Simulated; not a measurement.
Relaxation of C2H9BOSi (14 atoms, charge 0, multiplicity 1), to a largest force component of 0.02 eV/Å in at most 50 steps.

All numbers below come from RKS PBE-D4/def2-SVP.

```xyz
14
Properties=species:S:1:pos:R:3:forces:R:3
O -1.683 1.698 1.269 -1.05 2.77 0.09
C -0.821 0.698 1.050 3.75 -5.26 -0.56
C -1.040 0.106 -0.360 2.50 -0.82 1.52
B 0.036 -1.129 -0.596 -4.07 0.78 0.27
Si 1.891 -0.912 -0.699 1.09 0.43 0.26
H -1.391 2.540 0.747 -1.77 1.52 0.16
H 0.251 1.077 1.184 -0.89 -0.44 -0.11
H -2.257 1.237 1.931 -0.25 0.75 0.13
H -0.799 0.893 -1.076 -0.08 0.88 -1.16
H -2.055 -0.238 -0.435 -1.11 -0.26 -0.40
H -0.508 -2.208 -0.773 0.16 -0.12 0.10
H 2.232 0.067 -1.727 0.33 0.61 -0.70
H 2.333 -0.371 0.592 0.44 0.26 0.69
H 2.500 -2.185 -0.959 0.95 -1.10 -0.29
```

Problem. Where does it end, and by what steps?

Solution. It did not converge within its limit. After 49 steps the energy has fallen by 5.761 eV; H8 moved furthest, 2.52 Å. Parted: O1–C2, C3–B4. Joined: O1–B4, C2–B4.

```json
{"step": "0", "energy less start (eV)": "0.0000", "largest force component (eV/Å)": "5.261", "accepted": "yes"}
{"step": "2", "energy less start (eV)": "-1.5343", "largest force component (eV/Å)": "1.174", "accepted": "yes"}
{"step": "4", "energy less start (eV)": "-2.1475", "largest force component (eV/Å)": "1.374", "accepted": "yes"}
{"step": "6", "energy less start (eV)": "-3.3243", "largest force component (eV/Å)": "2.416", "accepted": "yes"}
{"step": "8", "energy less start (eV)": "-3.9683", "largest force component (eV/Å)": "1.145", "accepted": "yes"}
{"step": "10", "energy less start (eV)": "-4.0825", "largest force component (eV/Å)": "3.179", "accepted": "no"}
{"step": "12", "energy less start (eV)": "-4.4017", "largest force component (eV/Å)": "1.257", "accepted": "yes"}
{"step": "14", "energy less start (eV)": "-4.7102", "largest force component (eV/Å)": "0.789", "accepted": "yes"}
{"step": "16", "energy less start (eV)": "-4.8769", "largest force component (eV/Å)": "0.607", "accepted": "yes"}
{"step": "18", "energy less start (eV)": "-4.9232", "largest force component (eV/Å)": "1.004", "accepted": "yes"}
{"step": "20", "energy less start (eV)": "-5.0183", "largest force component (eV/Å)": "0.211", "accepted": "yes"}
{"step": "22", "energy less start (eV)": "-5.1155", "largest force component (eV/Å)": "0.525", "accepted": "yes"}
{"step": "24", "energy less start (eV)": "-5.2362", "largest force component (eV/Å)": "0.460", "accepted": "yes"}
{"step": "26", "energy less start (eV)": "-5.4407", "largest force component (eV/Å)": "0.976", "accepted": "yes"}
{"step": "28", "energy less start (eV)": "-5.5967", "largest force component (eV/Å)": "1.045", "accepted": "yes"}
{"step": "30", "energy less start (eV)": "-5.6652", "largest force component (eV/Å)": "0.219", "accepted": "yes"}
{"step": "32", "energy less start (eV)": "-5.6848", "largest force component (eV/Å)": "0.085", "accepted": "yes"}
{"step": "34", "energy less start (eV)": "-5.6836", "largest force component (eV/Å)": "0.588", "accepted": "no"}
{"step": "36", "energy less start (eV)": "-5.6966", "largest force component (eV/Å)": "0.083", "accepted": "yes"}
{"step": "38", "energy less start (eV)": "-5.7008", "largest force component (eV/Å)": "0.063", "accepted": "yes"}
{"step": "40", "energy less start (eV)": "-5.7098", "largest force component (eV/Å)": "0.236", "accepted": "yes"}
{"step": "42", "energy less start (eV)": "-5.7208", "largest force component (eV/Å)": "0.352", "accepted": "yes"}
{"step": "44", "energy less start (eV)": "-5.7282", "largest force component (eV/Å)": "0.316", "accepted": "no"}
{"step": "46", "energy less start (eV)": "-5.7557", "largest force component (eV/Å)": "0.060", "accepted": "yes"}
{"step": "48", "energy less start (eV)": "-5.7600", "largest force component (eV/Å)": "0.092", "accepted": "yes"}
{"step": "49", "energy less start (eV)": "-5.7615", "largest force component (eV/Å)": "0.048", "accepted": "yes"}
```

```xyz
14
Properties=species:S:1:pos:R:3
O -0.278 0.726 1.740
C -0.638 0.908 -0.832
C -1.698 0.799 -1.664
B -0.253 -0.156 0.270
Si 1.645 -0.907 0.211
H -1.205 1.015 1.880
H 0.025 1.784 -0.985
H -0.070 0.103 2.467
H -1.902 1.528 -2.468
H -2.397 -0.053 -1.590
H -1.085 -1.045 0.455
H 2.720 0.081 -0.185
H 2.068 -1.430 1.578
H 1.760 -2.082 -0.729
```

Time of the run: 62 s on 2 threads of Intel(R) Xeon(R) 6975P-C (Granite Rapids) (shared host), peak memory 0.18 GiB.
